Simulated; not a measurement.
The numbers below are computed, except where a source is named.
Isoelectronic series with 81 electrons, all held in the configuration [Hg] 6p1, which need not be the ground one along the series. Code: a radial shooting solver on a logarithmic mesh with Libxc functionals. Model: Dirac Kohn-Sham, BLYP, spin-unpolarised, spherical densities, point nucleus; open shells fill j = l - 1/2 first. Total energies (hartree) and orbital eigenvalues (eV) (* marks an orbital that is empty in some or all of the ions):

ion	E (hartree)	6p3/2*	6p1/2	6s1/2
Tl	-20289.9523	-1.8366	-2.8145	-9.0557
Pb+	-20929.4528	-9.1334	-10.9280	-18.7840
Bi2+	-21581.7763	-18.2482	-20.8997	-30.2587
Po3+	-22247.0509	-28.7858	-32.3672	-43.1719
At4+	-22925.4226	-40.5760	-45.1706	-57.3870
Rn5+	-23617.0506	-53.5192	-59.2173	-72.8240
Fr6+	-24322.1065	-67.5495	-74.4469	-89.4305
Ra7+	-25040.7737	-82.6194	-90.8181	-107.1705
Ac8+	-25773.2470	-98.6933	-108.3011	-126.0182
Th9+	-26519.7333	-115.7435	-126.8746	-145.9555
Pa10+	-27280.4517	-133.7481	-146.5230	-166.9693
U11+	-28055.6343	-152.6891	-167.2354	-189.0510
Np12+	-28845.5265	-172.5518	-189.0042	-212.1947
Pu13+	-29650.3884	-193.3239	-211.8248	-236.3976
Am14+	-30470.4956	-214.9952	-235.6951	-261.6589

Timing: 15 timed runs behind this took 0.18 to 2.8 s of wall time each (median 0.19 s), on one thread of Arm Neoverse V2. The hosts were shared with other jobs.
